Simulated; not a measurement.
The gradient vanishes at this geometry of [CHF2]− (point group C2v).

```xyz
4

C     -0.3783     0.0000     0.0000
F     -0.1803     0.0000     1.7756
F     -0.1803     0.0000    -1.7756
H      0.7388     0.0000     0.0000
```
Charge -1, spin multiplicity 1.

**Question.** A frequency calculation with PBE/def2-TZVPD, restricted follows. What does it show?

**Answer.** Saddle of order 2, 408i, 345i cm⁻¹. Modes (cm⁻¹): 408i, 345i, 367, 384, 1235, 2865. The lowest imaginary mode moves mainly H4. Stepping along it and relaxing lowers the energy by 51.6 kcal/mol: it rearranges (formed C1–F2, C1–F3), and the centre is pyramidal, angles summing to 298°, SMILES F[CH-]F (that point against this one: C–F 1.49 against 1.79 Å; sorted bond angles differing by up to 66°), and the point group is then Cs (minimum).
